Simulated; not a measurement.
Sn(SH)Me3 (C3H10SSn). The state is a singlet with charge 0. Geometry PBE-D4/def2-SVP, basis def2-TZVP.

| run | HOMO (eV) | LUMO (eV) |
| --- | --- | --- |
| A | -5.59 | -0.90 |
| B | -5.86 | -0.58 |
| C | -5.96 | -0.67 |
| D | -6.80 | 0.01 |
| E | -5.71 | -1.13 |
| F | -6.31 | -0.26 |

In the def2 sets Sn takes a core potential; there is no spin–orbit coupling.

Problem. The runs used B97M-V, LDA (SPW92), PBE, PBE0, r2SCAN, r2SCANh. Estimate which is which.

Solution. A PBE (0 % exact exchange); B r2SCAN (0 % exact exchange); C B97M-V (0 % exact exchange); D PBE0 (25 % exact exchange); E LDA (SPW92) (0 % exact exchange); F r2SCANh (10 % exact exchange). Exact exchange lowers occupied and raises empty levels; among semilocal functionals meta-GGAs tend to open the gap a little, and such runs are hard to tell apart. The gap grows from 4.58 eV (LDA (SPW92)) to 6.81 eV (PBE0).

Run times: 6 timed runs behind this (inputs of 15 atoms) took 2.8 to 15 s of wall time each (median 8 s), on 2 threads of AMD EPYC 7R13. The hosts were shared with other jobs. The program was a development build.
